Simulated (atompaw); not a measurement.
# Plane-wave convergence, PAW (atompaw) potential for Ta (Z = 73)

Ta (Z = 73), PAW, made with atompaw 4.2.0.5 (PBE, scalar-relativistic). Core [Kr] 4d10 4f14 5s2, reference 5p6 5d3 6s2 6p0. Waves: 6s (bound): rc 3.00 bohr; 6s channel at 0.05 Ry: rc 3.00 bohr; 5p (bound): rc 2.00 bohr; 6p (bound, empty): rc 2.60 bohr; 5d (bound): rc 3.00 bohr; 5d channel at 1.35 Ry: rc 3.00 bohr. Local part: bessel scheme, radius 2.45 bohr. Core correction: smooth core density matched at 1.65 bohr. Augmentation charge: besselshape compensation charge, radius 2.40 bohr; PAW radius 3.00 bohr; waves and projectors: custom polynom2 7 10 vanderbiltortho.

The pseudo-atom Hamiltonian at the reference potential is diagonalised in spherical Bessel functions j_l(qr) that vanish at 20 bohr, with q² up to the cutoff. All-electron valence levels (Ry): 6s -0.4000, 5p -2.8958, 6p -0.1022, 5d -0.2639.

Q: How do the lowest levels (Ry) of each channel move with the cutoff, and are there ghosts?

A:

```json
{"cutoff (Ry)": "8", "s #1": "-0.3998", "s #2": "-0.0001", "p #1": "-2.1919", "p #2": "-0.1009", "d #1": "-0.2451", "d #2": "0.0574", "f #1": "0.1066", "Σ f·Δε (mRy)": "4279.9"}
{"cutoff (Ry)": "10", "s #1": "-0.4000", "s #2": "-0.0001", "p #1": "-2.6474", "p #2": "-0.1014", "d #1": "-0.2557", "d #2": "0.0571", "f #1": "0.1066", "Σ f·Δε (mRy)": "1514.9"}
{"cutoff (Ry)": "12", "s #1": "-0.4000", "s #2": "-0.0001", "p #1": "-2.8118", "p #2": "-0.1019", "d #1": "-0.2602", "d #2": "0.0570", "f #1": "0.1066", "Σ f·Δε (mRy)": "515.3"}
{"cutoff (Ry)": "15", "s #1": "-0.4000", "s #2": "-0.0001", "p #1": "-2.8824", "p #2": "-0.1021", "d #1": "-0.2607", "d #2": "0.0570", "f #1": "0.1066", "Σ f·Δε (mRy)": "89.8"}
{"cutoff (Ry)": "18", "s #1": "-0.4000", "s #2": "-0.0001", "p #1": "-2.8929", "p #2": "-0.1021", "d #1": "-0.2618", "d #2": "0.0570", "f #1": "0.1066", "Σ f·Δε (mRy)": "23.9"}
{"cutoff (Ry)": "21", "s #1": "-0.4000", "s #2": "-0.0001", "p #1": "-2.8953", "p #2": "-0.1021", "d #1": "-0.2629", "d #2": "0.0569", "f #1": "0.1066", "Σ f·Δε (mRy)": "5.6"}
{"cutoff (Ry)": "25", "s #1": "-0.4000", "s #2": "-0.0001", "p #1": "-2.8957", "p #2": "-0.1022", "d #1": "-0.2632", "d #2": "0.0569", "f #1": "0.1066", "Σ f·Δε (mRy)": "2.3"}
{"cutoff (Ry)": "30", "s #1": "-0.4000", "s #2": "-0.0001", "p #1": "-2.8958", "p #2": "-0.1022", "d #1": "-0.2633", "d #2": "0.0569", "f #1": "0.1066", "Σ f·Δε (mRy)": "1.9"}
{"cutoff (Ry)": "35", "s #1": "-0.4000", "s #2": "-0.0001", "p #1": "-2.8958", "p #2": "-0.1022", "d #1": "-0.2637", "d #2": "0.0569", "f #1": "0.1066", "Σ f·Δε (mRy)": "0.9"}
{"cutoff (Ry)": "40", "s #1": "-0.4000", "s #2": "-0.0001", "p #1": "-2.8958", "p #2": "-0.1022", "d #1": "-0.2637", "d #2": "0.0569", "f #1": "0.1066", "Σ f·Δε (mRy)": "0.8"}
{"cutoff (Ry)": "45", "s #1": "-0.4000", "s #2": "-0.0001", "p #1": "-2.8958", "p #2": "-0.1022", "d #1": "-0.2638", "d #2": "0.0569", "f #1": "0.1066", "Σ f·Δε (mRy)": "0.6"}
{"cutoff (Ry)": "400", "s #1": "-0.4000", "s #2": "-0.0001", "p #1": "-2.8958", "p #2": "-0.1022", "d #1": "-0.2639", "d #2": "0.0569", "f #1": "0.1066", "Σ f·Δε (mRy)": "0.0"}
```

Result: no extra level below or beside the all-electron valence levels (s, p, d, f tested); 10 mRy is reached at 21 Ry and 1 mRy at 35 Ry.

Run time: the atompaw run behind this took 14 s on one thread (processor not recorded).
